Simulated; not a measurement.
Reactions of `C[SiH](Cl)C#C[Si](F)(F)Cl`.

Computed with an electronic-structure code on PBE0-D4/def2-TZVP structures; ΔE is electronic, products minus reactants. CCSD(T)/CBS is the MP2 limit (def2-TZVPP, def2-QZVPP) plus CCSD(T) − MP2 in def2-TZVPP, frozen cores. This one scheme is used for every species. Functionals use def2-TZVPP. For Br, Ge outer-core shells are correlated without core-valence functions, which leaves a few kJ/mol of doubt a bond. Scalar relativity is left out up to krypton. Each species was taken in one conformer, which may not be the lowest.

```
                                                                                      reaction  B2PLYP (kJ/mol)  CCSD/CBS(def2) (kJ/mol)  MP2/CBS(def2) (kJ/mol)
                        `C[SiH](Cl)C#C[Si](F)(F)Cl` + HBr → `F[Si](F)(Cl)Br` + `C#C[SiH](C)Cl`              -45                      -50                     -53
      `C[SiH](Cl)C#C[Si](F)(F)Cl` + `[NH2][AlH2]` → `C[SiH](Cl)[NH][AlH2]` + `C#C[Si](F)(F)Cl`              -30                      -35                     -32
                         `C[SiH](Cl)C#C[Si](F)(F)Cl` + NH₃ → `N[Si](F)(F)Cl` + `C#C[SiH](C)Cl`              -36                      -39                     -33
`C[SiH](Cl)C#C[Si](F)(F)Cl` + `[SH][GeH2][Cl]` → `F[Si](F)(Cl)[S][GeH2][Cl]` + `C#C[SiH](C)Cl`              -17                      -23                     -28
                         `C[SiH](Cl)C#C[Si](F)(F)Cl` + H–F → `C[SiH](F)Cl` + `C#C[Si](F)(F)Cl`             -113                     -110                    -100
                 `C[SiH](Cl)C#C[Si](F)(F)Cl` + `N=C=O` → `C[SiH](Cl)N=C=O` + `C#C[Si](F)(F)Cl`              -63                      -66                     -63
```

(1) Give the CCSD(T)/CBS values in the same order. (An estimate is asked.)

Largest T1 diagnostic: 0.018, for `N=C=O`.

Results:

(1) The program gave: -49, -34, -35, -25, -105, -62 kJ/mol.

Wall times of runs on species here (2 to 13 atoms): PBE0-D4/def2-TZVPP single point (15 runs), 0.15 to 10 s each on 2 to 4 threads, plus one NVIDIA H100 GPU for 2 of the runs; PBE0-D4/def2-TZVP vibrational analysis (12 runs), 1.2 s to 2.9 min each on 2 to 4 threads, plus one NVIDIA H100 GPU for one of the runs. They ran on various AMD EPYC and Arm Neoverse processors (where recorded). Some hosts and some GPUs were shared, and the program was a development build.
